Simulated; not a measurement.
Species: neutral polonium. Configuration: [Hg] 6p4.

All-electron calculation, scalar-relativistic Kohn-Sham, Slater X-alpha with alpha = 0.915, spin-polarised, spherical densities, point nucleus; open shells are filled with parallel spins first (spin-orbit coupling, left out, can overturn this in heavy ions). Program: a radial shooting solver on a logarithmic mesh with Libxc functionals.

Energy parts (eV):
| part | energy |
|---|---|
| total | -607248.83 |
| kinetic | 691607.64 |
| electron-nucleus | -1517557.36 |
| Hartree | 233071.77 |
| exchange | -14370.88 |

Orbitals (lengths in bohr, moments of r in powers of bohr; r(90%) holds 90 % of the orbital's charge):
orbital  occ.  eigenvalue (eV)  r(90%)   <1/r>
1s up       1        -93554.26  0.0285   105.5
1s down     1        -93554.21  0.0285   105.5
2s up       1        -16938.07   0.102   24.81
2s down     1        -16938.05   0.102   24.81
2p up       3        -14462.74  0.0972   21.59
2p down     3        -14462.71  0.0972   21.59
3s up       1        -4127.047   0.247   9.198
3s down     1        -4127.022   0.247   9.198
3p up       3        -3421.441   0.255   8.271
3p down     3        -3421.413   0.255   8.271
3d up       5        -2724.817   0.239   7.751
3d down     5        -2724.794   0.239   7.751
4s up       1        -967.9032   0.527   3.981
4s down     1        -967.8626   0.527   3.981
4p up       3        -736.0033   0.569   3.567
4p down     3        -735.9583   0.569   3.567
4d up       5        -474.4659   0.611   3.218
4d down     5        -474.4164   0.610   3.218
4f up       7        -186.5523   0.666   2.848
4f down     7        -186.4986   0.666   2.848
5s up       1        -178.7296    1.14   1.713
5s down     1        -178.6176    1.14   1.713
5p up       3        -111.9605    1.31   1.473
5p down     3        -111.8190    1.30   1.474
5d up       5         -37.5566    1.72   1.140
5d down     5         -37.1589    1.70   1.148
6s up       1         -19.6303    2.91  0.6408
6s down     1         -17.8358    2.88  0.6518
6p up       3          -7.6684    3.94  0.4769
6p down     1          -5.5878    4.09  0.4731

The highest occupied level is 6p down at -5.588 eV. Spin moment in Bohr magnetons: 2. The density falls to 0.001 e/bohr^3 at r = 4.56 bohr. For comparison, the ionisation energy in NIST's Atomic Spectra Database is 8.418 eV (measured). In exact Kohn-Sham theory the highest level is minus the ionisation energy, but local and semilocal functionals leave it too shallow, through self-interaction and a potential that decays too fast; potentials with the right tail come closer.

Run time: the run behind this took 0.4 s on one thread (processor not recorded).
